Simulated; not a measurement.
The gradient vanishes at this geometry of C3H8N, reached from a start meant as C3H8N, here in pieces C3H6N + H2.

```xyz
12

C      0.0379     2.0749     0.0000
N     -0.0930     0.7080     0.0000
C     -1.2733     0.0839     0.0000
C      1.1095     0.0437     0.0000
H      1.0285     2.4921     0.0000
H     -0.8553     2.6778     0.0000
H     -1.2854    -0.9918     0.0000
H     -0.1606    -3.5611     0.0000
H     -2.1698     0.6788     0.0000
H      1.1020    -1.0338     0.0000
H      0.5469    -3.7988     0.0000
H      2.0128     0.6263     0.0000
```
Charge 0, spin multiplicity 2.

**Question.** Is this stationary point a minimum or a saddle point for PBE0-D3(BJ)/def2-TZVP, unrestricted? Give the evidence from the Hessian.

**Answer.** First-order saddle, 94i cm⁻¹ (smaller imaginary values count as noise). Vibrational wavenumbers (cm⁻¹): 94i, 14i, 39, 95, 116, 130, 225, 359, 418, 421, 424, 524 (the lowest ones). The lowest imaginary mode moves mainly H8, H11. Stepping along it and relaxing lowers the energy by 1.38 kcal/mol: the bonds are kept (pieces C3H6N + H2) (that point against this one: another conformation or arrangement), and the point group is then C1 (minimum of the loosely bound pieces). The finite-difference Hessian keeps the D3 coordination weights fixed. Another start of this set ends 68.8 kcal/mol lower than the final point (the intended structure, SMILES [CH2]N(C)C; Cs). Which piece holds the spin is not read from the run. At the first point: <S²> is 0.92 against 0.75 for a pure state. At the end point: <S²> is 0.91 against 0.75 for a pure state. At the end point: Distances between the pieces and their soft modes are only loosely converged.
